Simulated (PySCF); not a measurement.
## NMR data sheet: C₆H₁₁ClO₂Si

```
Formula                               : C6H11ClO2Si
SMILES                                : CC(=O)/C(=C/O[SiH3])[C@@H](C)Cl
Point group of the computed structure : C1
Degrees of unsaturation               : 2
Carbon signals                        : 6
Proton signals                        : 5
```

Structure with atom numbers: `[CH3:1][C:2](=[O:3])/[C:4](=[CH:5]/[O:6][SiH3:7])[C@@H:8]([CH3:9])[Cl:10]` (H(Xn): hydrogen on atom n).

Calculated, not measured (PySCF 2.14.0 with density-fitted response routines): GFN2-xTB structure, shielding tensors at PBE0/pcSseg-1 (GIAO). In vacuum, no relativistic terms, averaged over atoms made equivalent by symmetry, fast rotation or ring inversion, a single conformation.

Scale: 1H (31.72 ppm), 13C (186.93 ppm), 29Si (349.16 ppm) vs TMS; 17O (336.08 ppm) vs H2O (reference shieldings calculated alike).

| carbon | δC, type | δH (multiplicity) | HMBC from (2–3 bonds) | span of the C tensor (ppm) |
| --- | --- | --- | --- | --- |
| C1 | 26.3, CH3 | 2.25 (s) | – | 46 |
| C2 | 195.9, C | – | H(C5), H(C8), H(C1) | 200 |
| C4 | 137.2, C | – | H(C5), H(C8), H(C1), H(C9) | 167 |
| C5 | 163.8, CH | 7.41 (s) | H(C8), H(Si7) | 169 |
| C8 | 54.5, CH | 5.54 (q) | H(C5), H(C9) | 61 |
| C9 | 24.8, CH3 | 1.63 (d) | H(C8) | 46 |

Other nuclei:
```
 atoms  nucleus                        environment  δ (ppm)  σ (ppm)
H(Si7)       1H  hydrogen on a silicon bonded to O     5.18    26.54
   Si7     29Si           silicon bonded to O, 3 H    -32.0    381.2
    O3      17O                      ketone oxygen    644.3   -308.3
    O6      17O             oxygen bonded to C, Si    126.4    209.7
```

1. Carbon types of the structure: 2 × C, 2 × CH, 2 × CH3, leaving 3 H on heteroatoms.
2. δC 195.9: ketone carbonyl carbon; low-lying n→π* states of the double bond to the heteroatom give a large paramagnetic term (-254 ppm).
3. δC 163.8: alkene carbon bearing oxygen; an sp2 carbon further deshielded by the attached heteroatom.
4. δC 137.2: β carbon of an enol-ether or enamine type C=C.
5. δC 26.3: methyl carbon α to a carbonyl; the adjacent C=O deshields it moderately.
6. δH 5.54: hydrogen on an allylic sp3 CH bonded to Cl; its carbon carries Cl, which withdraws density.

Carbons that carry Cl, above all several Cl atoms, come out too deshielded, partly because spin–orbit coupling is missing. Shifts are as computed. Against solution values, carbons near 30 ppm lie about +3 ppm off and those near 130 ppm about +5 ppm; carbons on Cl a further +6 ppm. Of 1211 compounds with measured shifts, 218 miss one by over three times the rms of a fit or turn the order of signals round; such compounds aren't used in these exercises. Unscaled 17O shifts of doubly bonded oxygen tend to come out too high, by tens of ppm or more. Experimental scales use liquid or dissolved standards, which lie at an offset from isolated H2O (liquid H2O: subtract about 36 ppm). No couplings were computed; multiplicities are counted from neighbouring protons, with m where these are inequivalent, close in shift, in a saturated or five-membered ring or joined by F or P, and br s for small geminal =CH2 splittings.

The PBE0/pcSseg-1 NMR shielding run behind this (21 atoms in its input) took 2.8 min (wall time) on one thread of Intel Xeon at 2.5 GHz, with a peak memory of 1.1 GiB. The host was shared, so the time is rough.
